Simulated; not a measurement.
Isoelectronic series with 19 electrons, all held in the configuration [Ar] 3d1, which need not be the ground one along the series. Calculated with a radial shooting solver on a logarithmic mesh with Libxc functionals: scalar-relativistic Kohn-Sham, r2SCAN, spin-unpolarised, spherical densities, finite nucleus; meta-GGA in the generalised Kohn-Sham scheme; Fermi nuclear charge, rms radius of each element as measured or else 0.836 A^(1/3) + 0.57 fm. Total energies (hartree) and orbital eigenvalues (hartree):

ion,E (hartree),3d,3p
Pu75+,-22735.3601,-348.3401,-378.2536
Cm77+,-23896.6034,-366.5902,-398.4776
Cf79+,-25099.2713,-385.3256,-419.3107
Fm81+,-26345.6374,-404.5481,-440.7615
No83+,-27638.0951,-424.2598,-462.8391
Rf85+,-28978.1037,-444.4633,-485.5534
Sg87+,-30369.1019,-465.1603,-508.9141
Hs89+,-31813.6030,-486.3532,-532.9314
Ds91+,-33312.3892,-508.0454,-557.6173
Cn93+,-34871.9377,-530.2378,-582.9812
Fl95+,-36494.1524,-552.9338,-609.0357
Lv97+,-38183.9297,-576.1354,-635.7923
Og99+,-39945.7702,-599.8453,-663.2635

Cost: 13 timed runs behind this took 0.08 to 5.4 s of wall time each (median 0.09 s), on one thread of Arm Neoverse N1. The hosts were shared with other jobs, which can slow a run.
